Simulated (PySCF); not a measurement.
Compound: CH6N2O2Si.
Atom-mapped SMILES: `[NH2:1][SiH:2]([NH2:3])[C:4](=[O:5])[OH:6]` (hydrogens: H7, H8 on N1; H9 on Si2; H10, H11 on N3; H12 on O6)

Geometry (PBE0-D3(BJ)/def2-SVP, Å), atoms numbered from 1 in this order:
```xyz
12
CH6N2O2Si angstrom
N     -0.7294    1.4678   -0.4048
Si    -0.4658    0.0033    0.4500
N     -1.6052   -1.1775   -0.0462
C      1.3742   -0.4180    0.0409
O      1.8305   -1.5338    0.0548
O      2.1398    0.6557   -0.2440
H      0.0673    2.0671   -0.5880
H     -1.5963    1.9868   -0.3350
H     -0.5389   -0.0016    1.9457
H     -1.7043   -1.4165   -1.0267
H     -1.7810   -1.9771    0.5511
H      3.0371    0.3195   -0.4157
```

The calculation used PBE0-D3(BJ)/def2-SVP geometry optimisation, gas phase (PySCF).

Masses are those of the commonest isotopes; rigid-rotor values at the optimised geometry. The values belong to one conformer with, in the numbering `[NH2:1][SiH:2]([NH2:3])[C:4](=[O:5])[OH:6]`, H–N1–Si2–N3 -150° and 62°, N1–Si2–N3–H 55° and -161°, N1–Si2–C4–O5 -154°, Si2–C4–O6–H 179°.

Q: Give the principal moments of inertia and the rotational constants in cm⁻¹.

A: Ia = 122.12, Ib = 221.60, Ic = 318.83 u·Å²; 505379 MHz·u·Å²/I gives 4138, 2281 and 1585 MHz, that is A = 0.13804, B = 0.07607, C = 0.05287 cm⁻¹.

Q: What kind of rotor is it?

A: An asymmetric top. Ray's parameter κ = (2B − A − C)/(A − C) = -0.455; −1 is the prolate and +1 the oblate limit.

Q: What does the inertial defect say?

A: Not planar: Δ = Ic − Ia − Ib = -24.89 u·Å². For a rigid frame Δ = −2 Σ m c², so Σ m c² = 12.45 u·Å² lies off the ab plane: 5.51 from hydrogen and 6.94 from heavier atoms. The atom farthest from that plane is 1.86 Å away.

Q: Which types of transition are allowed, and where do some lines up to J = 3 fall?

A: The dipole components are |μa| = 0.84 D, |μb| = 1.44 D, |μc| = 0.52 D. The squared components, which scale the intensities, stand as 0.34 : 1.00 : 0.13 (a : b : c). Some lines, for components of 0.1 D or more:

```
type  branch         J(Ka,Kc)    MHz  lower level (cm⁻¹)
   c       Q  3(1,3) ← 3(0,3)    785               0.748
   c       Q  1(1,1) ← 1(0,1)   1858               0.129
   b       Q  2(1,1) ← 2(0,2)   3410               0.381
   b       Q  3(2,1) ← 3(1,2)   5403               0.913
   c       Q  2(2,1) ← 2(1,1)   5573               0.495
   b       Q  2(2,1) ← 2(1,2)   7660               0.426
   b       Q  3(2,2) ← 3(1,3)   8795               0.775
   b       R  2(1,2) ← 1(0,1)   8894               0.129
   a       R  3(0,3) ← 2(0,2)  11001               0.381
   b       Q  3(3,1) ← 3(2,2)  11119               1.068
   a       R  3(2,1) ← 2(2,0)  12193               0.686
   a       R  3(1,2) ← 2(1,1)  12525               0.495
   b       R  2(2,0) ← 1(1,1)  14857               0.191
   b       R  3(2,2) ← 2(1,1)  17170               0.495
   c       R  3(2,1) ← 2(1,1)  17928               0.495
   b       R  3(2,1) ← 2(1,2)  20014               0.426
   b       R  3(3,0) ← 2(2,1)  22740               0.681
```

Q: Estimate the classical rotational partition function at 50 K, 100 K and 298.15 K.

A: Point group C1, symmetry number σ = 1; q = (√π/σ)·√((kT/h)³/(ABC)), k/h = 20836.6 MHz/K: 15400 at 50 K, 43600 at 100 K, 224000 at 298.15 K.

PBE0-D3(BJ)/def2-SVP frequencies: not computed here. These are rigid-rotor constants of the computed structure; measured ground-state constants (B0) also hold zero-point vibration. A rigid rotor knows nothing of inversion at nitrogen, which can split or shift real lines. Quadrupole hyperfine structure (14N) is left out.

Timing: the PBE0-D3(BJ)/def2-SVP geometry optimisation behind this (12 atoms in its input) took 68 s of wall time on one thread of Arm Neoverse V2, with a peak memory of 0.5 GiB. The host was shared, so the time is rough.
